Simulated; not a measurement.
Reactions of `[NH2][AlH][Cl]`.

Computed with an electronic-structure code on PBE0-D4/def2-TZVP structures; ΔE is electronic, products minus reactants. CBS: MP2 limit from def2 TZ/QZ plus the TZ coupled-cluster correction, frozen cores. This one scheme is used for every species. No spin–orbit coupling; open shells (•) take unrestricted orbitals. def2 core potentials past Kr. For Br, Ga, Ge, Te outer-core shells are correlated without core-valence functions, which leaves a few kJ/mol of doubt a bond. Scalar relativity is left out up to krypton. Each species was taken in one conformer, which may not be the lowest.

```
                                                                                reaction  CCSD(T)/CBS(def2) (kJ/mol)
       `[NH2][AlH][Cl]` + `O[SiH2][SiH2][SiH2]F` → `O[SiH2][AlH][Cl]` + `N[SiH2][SiH2]F`                           ?
 `[NH2][AlH][Cl]` + `O=C=[N][Ga]([Cl])[Cl]` → `O=C=[N][AlH][Cl]` + `[NH2][Ga]([Cl])[Cl]`                         -21
                            `[NH2][AlH][Cl]` + `F[C](F)F`• → `[NH2][Al][Cl]`• + `FC(F)F`                        -101
                     `[NH2][AlH][Cl]` + `C[SiH2][TeH]` → `[NH2][AlH][SiH2][TeH]` + `CCl`                         224
         `[NH2][AlH][Cl]` + `BS[C]1=[CH][AlH]1` → `B[S][AlH][NH2]` + `Cl[C]1=[CH][AlH]1`                          93
`[NH2][AlH][Cl]` + `N[SiH2][O][GeH2][NH2]` → `[NH2][Al]([NH2])[Cl]` + `N[SiH2][O][GeH3]`                         -63
                  `[NH2][AlH][Cl]` + `BrC[SiH2]Br` → `[NH2][Al]([Cl])[Br]` + `C[SiH2]Br`                           ?
        `[NH2][AlH][Cl]` + `[AlH2][CH2][SiH3]` → `[NH2][Al]([Cl])[CH2][SiH3]` + `[AlH3]`                           ?
                 `[NH2][AlH][Cl]` + `S[SiH2][GaH2]` → `[NH2][AlH][SiH2]S` + `[Cl][GaH2]`                          50
                              `[NH2][AlH][Cl]` + `CNC(N)O` → `C[NH][AlH][Cl]` + `NC(N)O`                          18
```

Task: Fill in the missing values. (Best estimate.)

Result: the program gave: `[NH2][AlH][Cl]` + `O[SiH2][SiH2][SiH2]F` → `O[SiH2][AlH][Cl]` + `N[SiH2][SiH2]F`: +72.0 kJ/mol; `[NH2][AlH][Cl]` + `BrC[SiH2]Br` → `[NH2][Al]([Cl])[Br]` + `C[SiH2]Br`: -222.5 kJ/mol; `[NH2][AlH][Cl]` + `[AlH2][CH2][SiH3]` → `[NH2][Al]([Cl])[CH2][SiH3]` + `[AlH3]`: -0.9 kJ/mol.

Largest T1 diagnostic: 0.016, for `BS[C]1=[CH][AlH]1`.

Wall-clock times of runs on species here (4 to 13 atoms): PBE0-D4/def2-TZVP relaxation (31 runs), 1.1 s to 1.9 min each on 2 to 4 threads, plus one NVIDIA H100 GPU for one of the runs; PBE0-D4/def2-TZVP vibrational analysis (24 runs), 6 s to 4.2 min each on 2 to 4 threads. They ran on various AMD EPYC, Arm Neoverse and Intel Xeon processors (where recorded). Some hosts and some GPUs were shared, so the times are rough. The program was a development build.
